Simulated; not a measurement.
Results of a calculation; reference values are marked as such.
Question: The moscovium ion Mc36+ is in [Xe] 4f14 5d10 5f(5/2: 1, 7/2: 0). Code: a radial shooting solver on a logarithmic mesh with Libxc functionals. Model: Dirac Kohn-Sham, PBE, spin-unpolarised, spherical densities, finite nucleus; Fermi nuclear charge, rms radius of each element as measured or else 0.836 A^(1/3) + 0.57 fm. Sub-shells are occupied by j as written (lower j first in brackets). One electron is removed from 5f5/2, 5d3/2, 5d5/2, 5p3/2 in turn, with full relaxation. Which removal costs least, and what does each cost?

Answer: 5f5/2 1107.4 eV; 5d5/2 1322.4 eV; 5d3/2 1367.4 eV; 5p3/2 1542.2 eV. The 5f5/2 electron leaves first.

Timing: 5 timed runs behind this took 0.19 to 0.21 s of wall time each (median 0.21 s), on one thread (processor not recorded).
